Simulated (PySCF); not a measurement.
Bonds (- single, = double, # triple, : aromatic): C1-As2 1.973 Å. C1 carries H3, H4, H5; As2 carries H6, H7.

Geometry: PBE0-D3(BJ)/def2-SVP; GIAO shifts from PySCF, gas phase, non-relativistic, averaged over equivalent atoms.

At PBE0/pcSseg-1 (83 basis functions, 3.5 s wall time on 1 thread of an AMD EPYC 9B45, shared host):
```tsv
atoms	δ (ppm)
C1	-2.1
As2	199.1
H6/H7	3.05
H3/H4/H5	0.90
```

References, each an isolated molecule treated in the same way: TMS for ¹³C (σref 184.41) and ¹H (σref 31.27); AsH3 for ⁷⁵As (σref 1910.42).

Predict the values at WP04/pcSseg-2 on the same geometry.

## Answers


| atoms | δ at WP04/pcSseg-2 | change |
| --- | --- | --- |
| C1 | 1.9 | +4.0 |
| As2 | 197.8 | -1.3 |
| H6/H7 | 2.72 | -0.33 |
| H3/H4/H5 | 0.86 | -0.04 |

References, each an isolated molecule treated in the same way: ¹³C (σ = 172.10 ppm) and ¹H (σ = 31.61 ppm) vs TMS; ⁷⁵As (σ = 1755.87 ppm) against AsH3.

The largest change is at C1 (methyl carbon bonded to As). Cost: 169 basis functions, 4.5 s wall time on 1 thread of an AMD EPYC 9B45, shared host.

Relativistic effects, spin–orbit coupling among them, are left out; they matter for As and for the light atoms bonded to it.
